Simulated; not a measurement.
Reaction (hydrogenolysis of the In–O bond): `CC[O][InH][CH3]` + H₂ → `[CH3][InH2]` + `CCO`

Isolated molecules relaxed with PBE0-D4/def2-TZVP; ΔE leaves out vibrations. CCSD(T)/CBS adds triple-zeta CCSD(T) − MP2 to the extrapolated MP2 energy (def2 sets, frozen cores). This one scheme is used for every species. def2 core potentials past Kr. For In outer-core shells are correlated without core-valence functions, which leaves a few kJ/mol of doubt a bond. Each species was taken in one conformer, which may not be the lowest.

`CC[O][InH][CH3]`:

Cartesian coordinates in Å:
```
C 0.863 -1.741 -0.173
C 1.106 -0.633 0.833
O -0.053 -0.289 1.535
In -1.453 0.931 0.792
C -0.940 1.771 -1.110
H 0.433 -2.614 0.322
H 1.793 -2.042 -0.664
H 0.164 -1.413 -0.951
H 1.858 -0.968 1.562
H 1.550 0.232 0.313
H -2.764 1.040 1.881
H 0.138 1.715 -1.259
H -1.264 2.809 -1.180
H -1.432 1.203 -1.902
```

H₂:

Cartesian coordinates in Å:
```
H -0.069 0.236 0.280
H 0.069 -0.236 -0.280
```

`[CH3][InH2]`:

```xyz
7

C     0.201   -0.143   -0.979
In   -0.242    0.146    1.109
H    -0.683   -0.450   -1.537
H     0.566    0.797   -1.401
H     0.987   -0.889   -1.106
H    -1.873    0.353    1.647
H     1.044    0.188    2.267
```

`CCO`:

```xyz
9

C    -0.751    0.471   -0.220
C     0.368   -0.546   -0.147
O     1.521   -0.048    0.501
H    -1.606    0.068   -0.770
H    -0.412    1.379   -0.722
H    -1.101    0.744    0.780
H     0.694   -0.822   -1.152
H     0.013   -1.465    0.341
H     1.274    0.219    1.390
```

```tsv
species	CCSD(T)/CBS(def2) energy (Eh)
`CC[O][InH][CH3]`	-384.55850
H₂	-1.17544
`[CH3][InH2]`	-230.83861
`CCO`	-154.88256
```

**Question.** Work out ΔE.

**Answer.** ΔE = (-230.83861) + (-154.88256) − (-384.55850) − (-1.17544) = 0.01277 Eh = +33.5 kJ/mol.

Largest T1 diagnostic among the species: 0.015.

At CCSD(T), def2-SVP lies −11.0 kJ/mol from the extrapolated value and def2-TZVPP −7.8 kJ/mol. From r2SCAN to r2SCAN0 (25 % exact exchange), in def2-TZVPP and without D4, ΔE moves by −11.5 kJ/mol. The D4 term adds +12.3 kJ/mol with B3LYP and +7.1 kJ/mol with PBE0; it sums over pairs of atoms, weighted by their polarisabilities, and B3LYP, whose exchange is more repulsive, gets the larger term.

B3LYP here is the variant with VWN-RPA as its local correlation; programs differ in this.

Wall-clock times of runs on species here (2 to 14 atoms): CCSD(T)/def2-SVP single point (4 runs), 0.1 to 2.3 s each on 2 threads, plus one NVIDIA H100 GPU for one of the runs; PBE0-D4/def2-TZVPP single point (4 runs), 0.05 to 3 s each on 2 threads, plus one NVIDIA H100 GPU for one of the runs; CCSD(T)/def2-TZVPP single point (4 runs), 0.1 to 36 s each on 2 threads, plus one NVIDIA H100 GPU for one of the runs; PBE0-D4/def2-TZVP vibrational analysis (4 runs), 0.15 to 98 s each on 2 threads, plus one NVIDIA H100 GPU for one of the runs. The processor was AMD EPYC 7R13 (where recorded). Some hosts and some GPUs were shared, so the times are rough. The program was a development build.
